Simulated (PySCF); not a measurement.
These 2 structures share the formula C2H3AuClN (singlet state). Theory: PySCF, PBE0-D3(BJ)/def2-SVP geometry optimisation, gas phase, def2 core potentials past Kr. Energies are electronic, without zero-point or thermal terms, for one conformer each. No frequencies were run at this level. Point groups hold within 0.08 Å.

**Question.** Order them by energy at this level, lowest first, and give relative energies in kJ/mol.
A. Au(NCMe)Cl, `CC#[N]->[Au][Cl]`
B. Au(CNMe)Cl, `C[N+]#[C-]->[Au][Cl]`

**Answer.** A (0.0), B (11.1).

```tsv
SMILES	E (Eh)	E rel (kJ/mol)	dipole (D)	point group	A, B, C (MHz)
CC#[N]->[Au][Cl]	-728.20040	0.0	10.50	C3v	156087, 758.5, 758.5
C[N+]#[C-]->[Au][Cl]	-728.19618	11.1	9.72	C3v	156211, 763.3, 763.3
```

**Question.** How do the relative energies change in single points at KT2/pcSseg-1 (def2-TZVP on Au) (no added dispersion term) on the same geometries?

**Answer.** 
```tsv
SMILES	PBE0-D3(BJ)/def2-SVP (kJ/mol)	KT2/pcSseg-1 (def2-TZVP on Au) (kJ/mol)	shift
CC#[N]->[Au][Cl]	0.0	0.0	0.0
C[N+]#[C-]->[Au][Cl]	11.1	7.1	-4.0
```

Each column counts from its own lowest isomer. The order is unchanged; the largest shift is 4.0 kJ/mol.

Wall-clock times with 8 atoms in the input: KT2/pcSseg-1 Au:def2-TZVP NMR shielding (2 runs), 15 to 20 s each; PBE0-D3(BJ)/def2-SVP geometry optimisation (2 runs), 21 to 31 s each. They ran on one thread (processor not recorded). This isn't a like-for-like benchmark.
